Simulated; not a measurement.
All-electron atom: Ho4+ in [Kr] 4d10 4f9 5s2 5p5.5 5d0.5 (fractional occupations, a model configuration). All-electron calculation, Dirac Kohn-Sham, PBE, spin-unpolarised, spherical densities, point nucleus; open shells fill j = l - 1/2 first. Program: a radial shooting solver on a logarithmic mesh with Libxc functionals.

Unscreened Slater integrals over Kohn-Sham orbitals (cm^-1). Large and small components are both included. Empty in this configuration: 5d5/2.

F0(5d3/2,5d3/2): 106260
F2(5d3/2,5d3/2): 56528
F0(5d3/2,4f7/2): 133840
F2(5d3/2,4f7/2): 35702
G3(5d3/2,4f7/2): 13529
G5(5d3/2,4f7/2): 10433
F0(5d3/2,4f5/2): 134040
F2(5d3/2,4f5/2): 35316
G1(5d3/2,4f5/2): 15625
G3(5d3/2,4f5/2): 13214
F0(5d3/2,5p3/2): 118790
F2(5d3/2,5p3/2): 60331
G1(5d3/2,5p3/2): 73235
G3(5d3/2,5p3/2): 45578
F0(5d3/2,5d5/2): 105350
F2(5d3/2,5d5/2): 56051
G2(5d3/2,5d5/2): 56018
G4(5d3/2,5d5/2): 37481
F0(4f7/2,4f7/2): 271660
F2(4f7/2,4f7/2): 129560
F4(4f7/2,4f7/2): 81359
F6(4f7/2,4f7/2): 58551
F0(4f7/2,4f5/2): 273300
F2(4f7/2,4f5/2): 130370
F4(4f7/2,4f5/2): 81879
G2(4f7/2,4f5/2): 130020
G4(4f7/2,4f5/2): 81671
G6(4f7/2,4f5/2): 58781
F0(4f7/2,5p3/2): 167250
F2(4f7/2,5p3/2): 56367
G2(4f7/2,5p3/2): 27166
G4(4f7/2,5p3/2): 21507
F0(4f7/2,5d5/2): 131810
F2(4f7/2,5d5/2): 34549
F4(4f7/2,5d5/2): 17070
G1(4f7/2,5d5/2): 15188
G3(4f7/2,5d5/2): 12882
G5(4f7/2,5d5/2): 9961.1
F0(4f5/2,4f5/2): 274970
F2(4f5/2,4f5/2): 131210
F4(4f5/2,4f5/2): 82420
F0(4f5/2,5p3/2): 167610
F2(4f5/2,5p3/2): 55925
G2(4f5/2,5p3/2): 26536
G4(4f5/2,5p3/2): 21083
F0(4f5/2,5d5/2): 132000
F2(4f5/2,5d5/2): 34171
F4(4f5/2,5d5/2): 16795
G1(4f5/2,5d5/2): 14705
G3(4f5/2,5d5/2): 12560
G5(4f5/2,5d5/2): 9731.1
F0(5p3/2,5p3/2): 138640
F2(5p3/2,5p3/2): 75218
F0(5p3/2,5d5/2): 117430
F2(5p3/2,5d5/2): 59150
G1(5p3/2,5d5/2): 70977
G3(5p3/2,5d5/2): 44196
F0(5d5/2,5d5/2): 104480
F2(5d5/2,5d5/2): 55621
F4(5d5/2,5d5/2): 37219

The calculation behind this took 0.26 s of wall time on one thread (processor not recorded).
